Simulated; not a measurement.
Calculated with an electronic-structure code (gas phase, PBE0-D4/def2-TZVP geometries, no zero-point term in ΔE). CCSD(T)/CBS is the MP2 limit (def2-TZVPP, def2-QZVPP) plus CCSD(T) − MP2 in def2-TZVPP, frozen cores. This one scheme is used for every species. Functionals use def2-TZVPP. B3LYP here is the variant with VWN-RPA as its local correlation; programs differ in this. For Se outer-core shells are correlated without core-valence functions, which leaves a few kJ/mol of doubt a bond. Scalar relativity is left out up to krypton. Each species was taken in one conformer, which may not be the lowest.

Reaction (formal exchange of groups at the Se–C bond): `NC#C[SeH]` + `CNC` → `CNC[SeH]` + `C#CN`

```csv
level,ΔE (kcal/mol),difference from CCSD(T)/CBS
PBE-D4,4.1,3.1
PBE0-D4,3.8,2.8
B3LYP-D4,3.1,2.1
ωB97X-V,2.6,1.6
ωB97M-V,2.1,1.1
B2PLYP,3.1,2.1
r2SCAN,3.9,2.9
B3LYP,3.8,2.8
HF/def2-TZVPP,2.6,1.6
MP2/def2-TZVPP,2.3,1.3
SCS-MP2/def2-TZVPP,2.3,1.3
CCSD/def2-TZVPP,1.9,0.9
CCSD(T)/def2-TZVPP,1.9,0.9
HF/def2-QZVPP,2.6,1.6
SCS-MP2/def2-QZVPP,1.8,0.8
MP2/CBS(def2),1.5,0.5
CCSD(T)/CBS,1.0,0
```

Largest T1 diagnostic among the species: 0.012.

CCSD(T)/CBS has its own doubt, a few kJ/mol and more with outer-core shells, so smaller differences from it don't rank the levels.

Wall times of runs on species here (6 to 11 atoms): PBE-D4/def2-TZVPP single point (4 runs), 0.6 to 2.1 s each on 2 to 4 threads; CCSD(T)/def2-QZVPP single point, 2.9 min on 2 threads. They ran on AMD EPYC 7B13 or Intel Xeon Platinum 8375C (where recorded). Some hosts were shared, so the times are rough. The program was a development build.
